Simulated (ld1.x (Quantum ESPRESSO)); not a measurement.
# Plane-wave convergence, ultrasoft potential for magnesium

```json
{"Element": "Mg", "Generator": "ld1.x (Quantum ESPRESSO) 7.5", "Type": "ultrasoft", "Functional": "PW91", "Relativity": "non-relativistic", "Frozen core": "[He] 2s2", "Valence charge": "8", "Reference configuration": "2p6 3s1.5 3p0.5", "Partial waves": "3s (bound): rcut 2.35, rcutus 2.65 bohr; 3s channel at 2.2 Ry: rcut 2.35, rcutus 2.65 bohr; 2p (bound): rcut 1.50, rcutus 1.65 bohr; 3p (bound): rcut 1.50, rcutus 1.65 bohr", "Local potential": "all-electron potential smoothed inside 1.70 bohr (lloc = -1)", "Core correction": "a·sin(br)/r model core inside 0.80 bohr", "Augmentation charge": "PSQ, radius 1.35 bohr"}
```

The pseudo-atom Hamiltonian at the reference potential is diagonalised in spherical Bessel functions j_l(qr) that vanish at 20 bohr, with q² up to the cutoff. All-electron valence levels (Ry): 3s -0.3854, 2p -3.5176, 3p -0.1293.

How do the lowest levels (Ry) of each channel move with the cutoff, and are there ghosts?

| cutoff (Ry) | s #1 | s #2 | p #1 | p #2 | d #1 | d #2 | f #1 | Σ f·Δε (mRy) |
| --- | --- | --- | --- | --- | --- | --- | --- | --- |
| 8 | -0.3854 | -0.0250 | -3.1464 | -0.0747 | 0.0302 | 0.1245 | 0.0928 | 2254.4 |
| 12 | -0.3854 | -0.0250 | -3.4010 | -0.0837 | 0.0302 | 0.1244 | 0.0928 | 722.0 |
| 18 | -0.3854 | -0.0250 | -3.4956 | -0.0895 | 0.0302 | 0.1243 | 0.0928 | 151.8 |
| 25 | -0.3854 | -0.0251 | -3.5148 | -0.0944 | 0.0302 | 0.1243 | 0.0928 | 34.0 |
| 35 | -0.3854 | -0.0251 | -3.5173 | -0.1074 | 0.0302 | 0.1243 | 0.0928 | 12.8 |
| 45 | -0.3854 | -0.0251 | -3.5174 | -0.1253 | 0.0302 | 0.1243 | 0.0928 | 3.0 |
| 55 | -0.3854 | -0.0251 | -3.5175 | -0.1285 | 0.0302 | 0.1243 | 0.0928 | 0.6 |
| 70 | -0.3854 | -0.0251 | -3.5175 | -0.1288 | 0.0302 | 0.1243 | 0.0928 | 0.4 |
| 400 | -0.3854 | -0.0251 | -3.5176 | -0.1293 | 0.0302 | 0.1243 | 0.0928 | 0.0 |

Result: no extra level below or beside the all-electron valence levels (s, p, d, f tested); 10 mRy is reached at 40 Ry and 1 mRy at 55 Ry.

Test run stopped at test 6 of 7 (negative rho), 5 before it not solved.

Time and hardware: the run behind this took 2.2 s (wall time) on one thread (processor not recorded).
